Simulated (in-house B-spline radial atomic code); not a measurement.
## RPA and G0W0 on B3LYP (VWN-RPA): the dubnium ion Db⁵⁺

Configuration [Rn] 5f14, mean-field start B3LYP (VWN-RPA). Computed with an all-electron radial atomic-structure program (B-spline basis): all electrons, scalar-relativistic (spin-free one-electron X2C), finite nucleus, each spin shell either full or empty, empty states to l = 9 with an (l + 1/2)⁻⁴ tail; G0W0 by contour deformation at full frequency.

Without the two-electron picture change, the correlation of inner shells comes somewhat too large for so heavy an element.

Command:
```bash
python run_gw.py task.json out
```
Settings (radii: box in bohr, nucleus in fm):
```
Z                        105
electrons                100
configuration            [Rn] 5f14
hamiltonian              x2c
method                   b3lyp
lmax                     9
rms_radius               5.95995
spin_polarised           False
box_radius               10.43
intervals                66
```

Cost of the run: 4.8 s on 1 thread of Arm Neoverse V2, on a shared host.

Energies (hartree):

```csv
term,value
mean-field total,-39516.27711
Hartree-Fock functional on these orbitals,-39504.31100
direct second order,-11.11
second-order exchange,2.6686
SOSEX correction,2.5168
```

(1) What is the RPA correlation energy, and what remains with SOSEX?

Quasi-particle levels (eV):

| level | occupied | mean field | Σx - vxc | Σc | QP weight | G0W0 |
| --- | --- | --- | --- | --- | --- | --- |
| 5f | yes | -78.83 | -9.24 | ? | ? | ? |
| 6p | yes | -91.40 | -6.53 | -0.81 | 0.962 | -98.74 |
| 6d | no | -48.51 | 5.87 | -1.59 | 0.976 | -44.24 |

G0W0 = mean field + (Σx - vxc) + Σc, with Σc (partial-wave tail included) taken at the quasi-particle energy. Only the outer levels were computed. Levels of low weight are left out.

(2) Where does G0W0 put 5f?

## Answers

(1) RPA gives -9.7604 hartree (-2.66 eV per electron); RPA + SOSEX gives -7.2436, and the second-order doubles -8.4409 hartree (no singles). RPA lacks exchange-type terms and so overcorrelates at short range.

(2) At -86.90 eV, with Σc = 1.16 eV and a quasi-particle weight of 0.945. The tabulated removal energy is 86 ± 2 eV (NIST, tabulated theory); the calculation leaves out spin-orbit coupling, Breit and QED terms, and what these don't explain is the method's own error.
